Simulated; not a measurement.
All-electron atom: Cm11+ in [Hg] 6p5 (not the ground configuration).

Calculated with a radial shooting solver on a logarithmic mesh with Libxc functionals: scalar-relativistic Kohn-Sham, LDA (Slater exchange, Perdew-Wang correlation), spin-polarised, spherical densities, finite nucleus; open shells are filled with parallel spins first (spin-orbit coupling, left out, can overturn this in heavy ions); Fermi nuclear charge, rms radius 5.8153 fm.

Energy parts (hartree):
total: -31152.6822
kinetic: 37273.2642
electron-nucleus: -78842.4573
Hartree: 10903.2225
exchange-correlation: -486.7116

Orbitals (lengths in bohr, moments of r in powers of bohr; r(max) is where P^2 peaks):
orbital  occ.  eigenvalue (hartree)   <1/r>    r(max)      <r^2>
1s up       1             -4733.394   132.5  0.007518  0.0002320
1s down     1             -4733.391   132.5  0.007518  0.0002320
2s up       1             -905.8370   31.26   0.04522   0.003445
2s down     1             -905.8352   31.26   0.04523   0.003445
2p up       3             -742.9697   25.51   0.03910   0.003150
2p down     3             -742.9673   25.51   0.03910   0.003150
3s up       1             -237.4036   11.48    0.1283    0.02208
3s down     1             -237.4016   11.48    0.1283    0.02208
3p up       3             -192.6348   9.876    0.1321    0.02406
3p down     3             -192.6327   9.876    0.1321    0.02406
3d up       5             -156.1404   9.116    0.1082    0.02010
3d down     5             -156.1384   9.116    0.1082    0.02010
4s up       1             -67.35802   5.032    0.2849     0.1008
4s down     1             -67.35510   5.032    0.2849     0.1008
4p up       3             -52.73520   4.378    0.3065     0.1189
4p down     3             -52.73208   4.378    0.3065     0.1189
4d up       5             -38.86376   3.956    0.3091     0.1289
4d down     5             -38.86044   3.956    0.3091     0.1289
4f up       7             -24.49815   3.622    0.2655     0.1242
4f down     7             -24.49483   3.622    0.2655     0.1242
5s up       1             -20.73668   2.328    0.5830     0.4128
5s down     1             -20.72990   2.328    0.5830     0.4127
5p up       3             -16.01599   2.011    0.6478     0.5197
5p down     3             -16.00847   2.012    0.6478     0.5193
5d up       5             -11.22842   1.719    0.7198     0.6757
5d down     5             -11.21805   1.720    0.7196     0.6744
6s up       1              -8.02996   1.129     1.155      1.582
6s down     1              -7.99834   1.131     1.154      1.579
6p up       3              -6.52163  0.9744     1.316      2.053
6p down     2              -6.48710  0.9745     1.315      2.055

The highest occupied level is 6p down at -176.52 eV. The spin density at the nucleus is -15.65 e/bohr^3 (1s -3.16, 2s 0.90, 3s 0.73, 4s 0.02, 5s -0.66, 6s -13.47). The electron density at the nucleus is 9.608e+06 e/bohr^3 (large components only). The density falls to 0.001 e/bohr^3 at r = 2.67 bohr. Spin moment in Bohr magnetons: 1.

The run behind this took 0.37 s of wall time on one thread (processor not recorded).
